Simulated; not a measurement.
```yaml
crystal:
  periodic: [false, false, false]
  atoms:
    - {symbol: Ge, position_ang: [0.383998, -1.090293, 0.923365]}
    - {symbol: Ge, position_ang: [-1.005428, -0.851999, -1.418890]}
    - {symbol: Ge, position_ang: [-2.141378, -0.003318, 0.533456]}
    - {symbol: Ge, position_ang: [1.456891, -0.631618, -1.577819]}
    - {symbol: Ge, position_ang: [-0.426639, 1.512254, 1.368675]}
    - {symbol: Se, position_ang: [1.732547, 1.064973, 0.171213]}
basis:
  gaussian: {orbitals: def2-TZVPD, initial_orbitals: start.molden}
total_charge: -1
magnetization: {spin_polarized: true, initial_magnetization: 1}
hamiltonian: {xc: pbe0, dispersion: d4}
scf: {omitted_lower_state_checks: [starts]}
output: {orbitals: {seedname: orbitals}}
```

The file start.molden holds the orbitals of an earlier run on this structure, at another level or in another basis.

```sh
$ dft run in.yaml --threads 4 --pin off --events-out ev --progress --plain --max-ram 4787MiB
```

Problem. Does this run fit into the memory that it is given?

Solution. No. It has 327 basis functions, and the program plans for 6 GiB where 5 GiB are given.

Time and hardware: the PBE0-D4/def2-TZVPD single point behind this (6 atoms in its input) lasted 3.2 s of wall time on 4 threads of Arm Neoverse V2. The host was shared, so the time is rough. The program was a development build.
